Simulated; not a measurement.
Effect of the nuclear size on the astatine ion At+, [Hg] 6p4. All-electron calculation, Dirac Kohn-Sham, relativistic LDA (MacDonald-Vosko exchange, VWN5 correlation), spin-unpolarised, spherical densities, finite nucleus; open shells fill j = l - 1/2 first; Fermi nuclear charge, rms radius 5.5391 fm. Program: a radial shooting solver on a logarithmic mesh with Libxc functionals. The rms radius is varied about that value; shifts are against it.

rms radius (fm)  total energy shift (eV)  density at nucleus (e/bohr^3)  1s1/2 shift (meV)  2s1/2 shift (meV)  5p1/2 shift (meV)  6s1/2 shift (meV)  6p1/2 shift (meV)  6p3/2 shift (meV)  7s1/2 (empty) shift (meV)
4.7525                             -46.0                      3.704e+06             -18100              -2830              0.223              -5.32              0.359              0.595                     -0.801
5.1791                             -21.5                      3.557e+06              -8450              -1320              0.103              -2.49              0.168              0.278                     -0.375
5.5391                                 0                      3.446e+06              0.000              0.000              0.000              0.000              0.000              0.000                      0.000
5.8161                              17.1                      3.368e+06               6710               1050             -0.080               1.98             -0.133             -0.221                      0.297
6.7522                              78.0                      3.139e+06              30600               4790             -0.353               9.01             -0.606              -1.01                       1.36

Slopes of the eigenvalues against <r^2> in GHz/fm^2, as finite differences over the two radii next to the reference (eigenvalue slopes, not the field-shift constants of lines): 1s1/2 523000, 2s1/2 81900, 5p1/2 -6.31, 6s1/2 154, 6p1/2 -10.4, 6p3/2 -17.2, 7s1/2 (empty) 23.2.

Timing: 5 timed runs behind this took 0.14 to 0.15 s of wall time each (median 0.15 s), on one thread (processor not recorded).
